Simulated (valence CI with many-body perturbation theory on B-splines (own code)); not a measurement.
Values are calculated unless marked as measured or tabulated.
## Level structure of Cm13+

Method: configuration interaction combined with many-body perturbation theory (CI+MBPT): five valence electrons over a frozen Dirac-Fock core [Xe] 4f14 5d10, a basis of 7 s, 7 p, 7 d, 7 f, 4 g, 2 h functions for each j, with the one-electron correlation potential Σ1, the two-electron term Σ2, the three-electron term Σ3, Breit, model QED; selected CI, second order for the rest, scaled by the run's own slope (own B-spline code, finite nucleus).

No measured levels were compared; by estimate terms of the open shell hold to a few per cent of their energy, and close levels can change places; configurations with another count of f electrons can be misplaced by thousands of cm⁻¹. Among the levels kept, up to 1600 cm⁻¹ of a level comes from second order outside the variational space, and about a tenth of that is noise between levels of different J, which matters for small intervals.

Levels 181 to 217 of 217, with energies above the lowest level, (5f5/2 6s^2 6p1/2^2) J=5/2. "Leading %" is the weight of the configuration and term that name the level; weights of strongly mixed levels are sums over their largest components and can fall short. In the jj column 3d3/2^4 stands for four electrons in 3d with j = 3/2.

| No. | Configuration | Term | J | E (cm⁻¹) | Leading % | Second component | Leading jj |
| --- | --- | --- | --- | --- | --- | --- | --- |
| 181 | 5f³6s6p | ⁶G | 7/2 | 364170 | 23 | 16 % 5f³6s6p ⁴G | 5f5/2^2 5f7/2 6s 6p1/2 (77 %) |
| 182 | 5f³6s6p | ⁶P | 3/2 | 365270 | 53 | 16 % 5f³6s6p ⁴P | 5f5/2^2 5f7/2 6s 6p1/2 (62 %) |
| 183 | 5f6s6p³ | ⁶F | 9/2 | 365470 | 12 | 9 % 5f6s6p³ ⁴G | 5f5/2^2 5f7/2 6s 6p1/2 (31 %) |
| 184 | 5f³6s6p | ⁶I | 15/2 | 365700 | 27 | 25 % 5f³6s6p ⁶K | 5f5/2 5f7/2^2 6s 6p1/2 (48 %) |
| 185 | 5f³6s6p | ⁶H | 7/2 | 366640 | 36 | 27 % 5f³6s6p ⁶G | 5f5/2^2 5f7/2 6s 6p1/2 (62 %) |
| 186 | 5f6s²6p² | ²F° | 5/2 | 367270 | 72 | 8 % 5f6s²6p² ²D° | 5f5/2 6s^2 6p3/2^2 (56 %) |
| 187 | 5f³6s6p | ⁴D | 1/2 | 369200 | 45 | 38 % 5f³6s6p ⁶F | 5f5/2^2 5f7/2 6s 6p1/2 (66 %) |
| 188 | 5f³6s6p | ⁴D | 3/2 | 369740 | 31 | 25 % 5f³6s6p ⁶F | 5f5/2^3 6s 6p1/2 (54 %) |
| 189 | 5f³6s6p | ⁴D | 5/2 | 369790 | 16 | 10 % 5f³6s6p ⁶F | 5f5/2^3 6s 6p1/2 (49 %) |
| 190 | 5f6s6p³ | ⁴G | 11/2 | 370800 | 20 | 17 % 5f6s6p³ ⁶F | 5f7/2 6s 6p1/2^2 6p3/2 (45 %) |
| 191 | 5f³6s6p | ⁶H | 13/2 | 370970 | 33 | 19 % 5f³6s6p ⁴I | 5f5/2^2 5f7/2 6s 6p1/2 (48 %) |
| 192 | 5f³6s6p | ⁶F | 9/2 | 372810 | 19 | 16 % 5f³6s6p ⁶G | 5f5/2 5f7/2^2 6s 6p1/2 (55 %) |
| 193 | 5f³6s6p | ⁴K | 11/2 | 372860 | 15 | 14 % 5f³6s6p ⁶H | 5f5/2^2 5f7/2 6s 6p1/2 (49 %) |
| 194 | 5f6s²6p² | ²F° | 7/2 | 374490 | 73 | 15 % 5f6s²6p² ⁴F° | 5f7/2 6s^2 6p3/2^2 (94 %) |
| 195 | 5f³6s6p | ⁴F | 3/2 | 375600 | 28 | 18 % 5f³6s6p ⁶F | 5f5/2^2 5f7/2 6s 6p1/2 (52 %) |
| 196 | 5f³6s6p | ⁴F | 7/2 | 375670 | 13 | 8 % 5f³6s6p ⁶D | 5f5/2^2 5f7/2 6s 6p1/2 (49 %) |
| 197 | 5f³6s6p | ⁶H | 9/2 | 375980 | 33 | 18 % 5f³6s6p ⁶G | 5f5/2^2 5f7/2 6s 6p1/2 (55 %) |
| 198 | 5f6s6p³ | ²F | 5/2 | 376030 | 11 | 9 % 5f6s6p³ ⁴G | 5f5/2^2 5f7/2 6s 6p1/2 (32 %) |
| 199 | 5f³6s6p | ⁴L | 13/2 | 376930 | 50 | 18 % 5f³6s6p ⁴K | 5f5/2^2 5f7/2 6s 6p1/2 (74 %) |
| 200 | 5f³6s6p | ⁴F | 3/2 | 377180 | 27 | 26 % 5f³6s6p ⁶G | 5f5/2^3 6s 6p1/2 (51 %) |
| 201 | 5f³6s6p | ⁶F | 1/2 | 377230 | 40 | 9 % 5f³6s6p ⁴D | 5f5/2^2 5f7/2 6s 6p1/2 (42 %) |
| 202 | 5f³6s6p | ⁴F | 5/2 | 377410 | 23 | 14 % 5f³6s6p ⁶G | 5f5/2^2 5f7/2 6s 6p1/2 (45 %) |
| 203 | 5f³6s6p | ⁶D | 7/2 | 378290 | 11 | 8 % 5f³6s6p ⁶F | 5f7/2 6s 6p1/2^2 6p3/2 (34 %) |
| 204 | 5f³6s6p | ⁴K | 11/2 | 378330 | 27 | 10 % 5f³6s6p ⁴G | 5f5/2^2 5f7/2 6s 6p1/2 (87 %) |
| 205 | 5f³6s6p | ⁶H | 15/2 | 378750 | 43 | 24 % 5f³6s6p ⁴I | 5f5/2 5f7/2^2 6s 6p1/2 (44 %) |
| 206 | 5f³6s6p | ⁴K | 17/2 | 379060 | 37 | 23 % 5f³6s6p ⁶I | 5f5/2 5f7/2^2 6s 6p1/2 (42 %) |
| 207 | 5f³6s6p | ⁴H | 7/2 | 379810 | 30 | 6 % 5f³6s6p ⁶H | 5f5/2 5f7/2^2 6s 6p1/2 (31 %) |
| 208 | 5f³6s6p | ⁴F | 9/2 | 380260 | 20 | 12 % 5f³6s6p ⁶D | 5f5/2^2 5f7/2 6s 6p1/2 (61 %) |
| 209 | 5f³6s6p | ⁶G | 11/2 | 380530 | 11 | 11 % 5f6s6p³ ⁴G | 5f5/2 5f7/2^2 6s 6p1/2 (39 %) |
| 210 | 5f³6s6p | ⁶P | 5/2 | 382170 | 22 | 16 % 5f³6s6p ⁴P | 5f5/2^2 5f7/2 6s 6p1/2 (62 %) |
| 211 | 5f³6s6p | ⁴M | 15/2 | 382200 | 27 | 25 % 5f³6s6p ⁴L | 5f5/2^2 5f7/2 6s 6p1/2 (70 %) |
| 212 | 5f6s6p³ | ⁴F | 9/2 | 382250 | 19 | 7 % 5f6s6p³ ²G | 5f7/2 6s 6p1/2^2 6p3/2 (37 %) |
| 213 | 5f³6s6p | ⁶G | 5/2 | 382340 | 15 | 13 % 5f³6s6p ⁴F | 5f5/2^2 5f7/2 6s 6p1/2 (42 %) |
| 214 | 5f³6s6p | ⁶F | 3/2 | 382800 | 16 | 10 % 5f³6s6p ⁴F | 5f5/2^2 5f7/2 6s 6p1/2 (37 %) |
| 215 | 5f³6s6p | ⁴F | 7/2 | 383910 | 18 | 11 % 5f³6s6p ⁶F | 5f5/2^2 5f7/2 6s 6p1/2 (67 %) |
| 216 | 5f³6s6p | ⁴F | 3/2 | 385250 | 13 | 10 % 5f³6s6p ⁶F | 5f5/2^2 5f7/2 6s 6p1/2 (28 %) |
| 217 | 5f³6s6p | ²H | 9/2 | 385310 | 23 | 19 % 5f³6s6p ⁴I | 5f5/2^2 5f7/2 6s 6p1/2 (47 %) |

Where two levels of one J and parity lie close, their mixing, g and order are uncertain.

Cost: the calculation behind this took 20 min of wall time on one thread of Intel Xeon at 2.3 GHz. The host was shared with other jobs.
